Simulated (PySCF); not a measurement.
CH₂AlNO (SMILES O=C=[N][AlH2]), singlet, at a GFN2-xTB geometry (such geometries of metal compounds can be far from the true shape), with bond 2-1 at 2.4 times its length.

PySCF was given this input:
```python
from pyscf import gto, scf, mcscf, mp
import numpy

mol = gto.Mole()
mol.atom = '''
    Al   -0.74414629   -1.47988252    0.47371477
    H     0.87910079   -3.60855498    3.00262131
    H    -2.07655989   -1.89764237   -0.16235581
    N     0.02782690    0.05533932   -0.01771428
    C     0.54569867    1.08523005   -0.34738535
    O     1.04365934    2.07552363   -0.66438125
'''
mol.basis = 'cc-pvdz'
mol.verbose = 4
mol.build()

mf = scf.RHF(mol)
mf.kernel()
mc = mcscf.CASSCF(mf, 3, 2)
mc.fix_spin_(ss=0.0)
noons, natorbs = mcscf.addons.make_natural_orbitals(mp.MP2(mf).run())
mc.kernel(natorbs)
occ = numpy.linalg.eigvalsh(mc.fcisolver.make_rdm1(mc.ci, mc.ncas, mc.nelecas))[::-1]
ss = mc.fcisolver.spin_square(mc.ci, mc.ncas, mc.nelecas)[0]
print('natural occupations', occ.round(4), ' <S^2>', round(ss, 4))
```

Question: What does this run give for the SCF-reference Mulliken (on the basis functions themselves) charges in atom order, number of basis functions, SCF-reference HOMO-LUMO gap, natural occupations of the active orbitals, total energy, SCF-reference dipole moment?

Answer: 
- SCF-reference Mulliken (on the basis functions themselves) charges in atom order = Al1 0.74, H2 -0.26, H3 -0.09, N4 -0.60, C5 0.47, O6 -0.25
- number of basis functions = 70
- SCF-reference HOMO-LUMO gap = 6.21 eV
- natural occupations of the active orbitals = 1.37, 0.63, 0.00 (the third orbital stays empty, so the energy is in effect that of two active orbitals, and another start may find a lower solution)
- total energy = -410.2209 Eh
- SCF-reference dipole moment = 4.08 D
